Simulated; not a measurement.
A set of 12 reactions (isomerisation), with CCSD(T)/CBS values in kJ/mol:

| reaction | ΔE |
| --- | --- |
| `C=CSCC` → `CC1CCS1` | -15.1 |
| `[SiH3][CH2][GeH2][Cl]` → `C[SiH](Cl)[GeH3]` | -46.0 |
| `O/C=C/[SiH3]` → `[SiH3]C1CO1` | 92.8 |
| `N/C=C/[SiH2]Cl` → `C/C(Cl)=N\[SiH3]` | 102.1 |
| `CS[Si]O[SiH3]` → `OC1([SiH3])[SiH2]S1` | 263.2 |
| `C[Si](C)(N)N` → `C[SiH](N)CN` | 159.5 |
| `CC(=S)C(C)F` → `C=CCC(F)S` | 36.2 |
| `O=CSB[SiH3]` → `SB1OC[SiH2]1` | -116.3 |
| `[NH2][GeH]1[CH2][S]1` → `N=[C](S)[GeH3]` | 113.4 |
| `N/C=C/[CH2][AlH2]` → `C/C=C\[NH][AlH2]` | -95.1 |
| `O[SiH2]C#C[SiH2]O` → `O[SiH](O)C#C[SiH3]` | -21.4 |
| `[O][GeH3]`• → `[OH][GeH2]`• | -142.8 |

Computed with an electronic-structure code on PBE0-D4/def2-TZVP structures; ΔE is electronic, products minus reactants. CBS: MP2 limit from def2 TZ/QZ plus the TZ coupled-cluster correction, frozen cores. Double bonds are as drawn, so ΔE can hold a change between cis and trans. Functionals use def2-TZVPP. Open shells (•) are unrestricted, without spin–orbit coupling. For Ge outer-core shells are correlated without core-valence functions, which leaves a few kJ/mol of doubt a bond. Scalar relativity is left out up to krypton. One conformer a species, not always the lowest.

**Question.** Give the mean, mean absolute and largest difference (level minus CCSD(T)/CBS, kJ/mol) for: PBE-D4, r2SCAN-D4, PBE0-D4, ωB97X-V, ωB97M-V, B2PLYP, PBE, r2SCAN, HF/def2-TZVPP, MP2/def2-TZVPP, CCSD(T)/def2-TZVPP, SCS-MP2/def2-QZVPP, MP2/CBS(def2), CCSD/CBS(def2). (An estimate is asked.)

**Answer.** Computed: 
```json
{"level": "PBE-D4", "mean": "-3.8", "mean absolute": "10.2", "largest": "-24.4"}
{"level": "r2SCAN-D4", "mean": "0.3", "mean absolute": "6.9", "largest": "-15.7"}
{"level": "PBE0-D4", "mean": "-2.4", "mean absolute": "6.5", "largest": "-18.5"}
{"level": "ωB97X-V", "mean": "-3.0", "mean absolute": "6.0", "largest": "-13.8"}
{"level": "ωB97M-V", "mean": "-0.6", "mean absolute": "3.1", "largest": "7.7"}
{"level": "B2PLYP", "mean": "1.4", "mean absolute": "5.0", "largest": "-12.1"}
{"level": "PBE", "mean": "-3.5", "mean absolute": "9.8", "largest": "-21.8"}
{"level": "r2SCAN", "mean": "0.3", "mean absolute": "6.8", "largest": "-15.5"}
{"level": "HF/def2-TZVPP", "mean": "10.2", "mean absolute": "17.6", "largest": "70.8"}
{"level": "MP2/def2-TZVPP", "mean": "-1.9", "mean absolute": "6.3", "largest": "-25.0"}
{"level": "CCSD(T)/def2-TZVPP", "mean": "-0.5", "mean absolute": "3.5", "largest": "-9.0"}
{"level": "SCS-MP2/def2-QZVPP", "mean": "-0.8", "mean absolute": "4.0", "largest": "-11.1"}
{"level": "MP2/CBS(def2)", "mean": "-1.4", "mean absolute": "7.6", "largest": "-31.2"}
{"level": "CCSD/CBS(def2)", "mean": "0.7", "mean absolute": "2.8", "largest": "8.3"}
```

The largest T1 diagnostic in the set is 0.017, for `O=CSB[SiH3]` (customary mark 0.02).

CCSD(T)/CBS is a level of theory with its own doubt, and the functionals carry their triple-zeta basis error, so these figures describe this set and don't rank the functionals.

Wall times of runs on species here (5 to 15 atoms): PBE-D4/def2-TZVPP single point (24 runs), 1.2 to 12 s each on 2 to 4 threads, plus one NVIDIA H100 GPU for 4 of the runs; r2SCAN-D4/def2-TZVPP single point (24 runs), 2 to 26 s each on 2 to 4 threads, plus one NVIDIA H100 GPU for 4 of the runs; wB97X-V/def2-TZVPP single point (24 runs), 2.2 to 19 s each on 2 to 4 threads, plus one NVIDIA H100 GPU for 4 of the runs; wB97M-V/def2-TZVPP single point (24 runs), 2.8 to 32 s each on 2 to 4 threads, plus one NVIDIA H100 GPU for 4 of the runs; PBE0-D4/def2-TZVP relaxation (24 runs), 9.5 s to 1.8 min each on 2 to 4 threads, plus one NVIDIA H100 GPU for 4 of the runs; PBE0-D4/def2-TZVP vibrational analysis (11 runs), 31 s to 4.1 min each on 2 to 4 threads, plus one NVIDIA H100 GPU for one of the runs. They ran on various AMD EPYC, Arm Neoverse and Intel Xeon processors (where recorded). Some hosts and some GPUs were shared with other jobs. The program was a development build.
